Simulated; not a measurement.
Gd3+, 61 electrons, occupied as [Xe] 4f7. Calculated with a radial shooting solver on a logarithmic mesh with Libxc functionals: scalar-relativistic Kohn-Sham, PBEsol, spin-unpolarised, spherical densities, point nucleus.

Normalised radial functions P(r) = r R(r), r in bohr:

r	3d	5p
0.001366	0.0000	0.0017
0.001807	0.0001	0.0027
0.002391	0.0002	0.0044
0.003138	0.0004	0.0069
0.004152	0.0009	0.0111
0.005494	0.0020	0.0178
0.007211	0.0041	0.0278
0.009541	0.0088	0.0432
0.01262	0.0185	0.0658
0.01657	0.0376	0.0961
0.02192	0.0763	0.1357
0.02901	0.1503	0.1795
0.03808	0.2792	0.2150
0.05038	0.5012	0.2228
0.06666	0.8402	0.1725
0.0875	1.2765	0.0484
0.1158	1.7615	-0.1384
0.1532	2.1186	-0.2979
0.2011	2.1515	-0.2964
0.266	1.7724	-0.0560
0.352	1.1208	0.3085
0.462	0.5245	0.4862
0.6113	0.1603	0.2505
0.8088	0.0294	-0.3041
1.062	0.0031	-0.7902
1.405	0.0001	-0.9385
1.859	0.0000	-0.7241
2.44	0.0000	-0.3876
3.228	0.0000	-0.1341
4.271	0.0000	-0.0275

3d: eigenvalue -1204.2 eV, 0 radial nodes, <r> = 0.221 bohr, 90 % of the charge inside 0.345 bohr. 5p: eigenvalue -51.881 eV, 3 radial nodes at r = 0.0946, 0.278, 0.700 bohr, <r> = 1.53 bohr, 90 % of the charge inside 2.22 bohr.

Time and hardware: the run behind this took 0.14 s of wall time on one thread (processor not recorded).
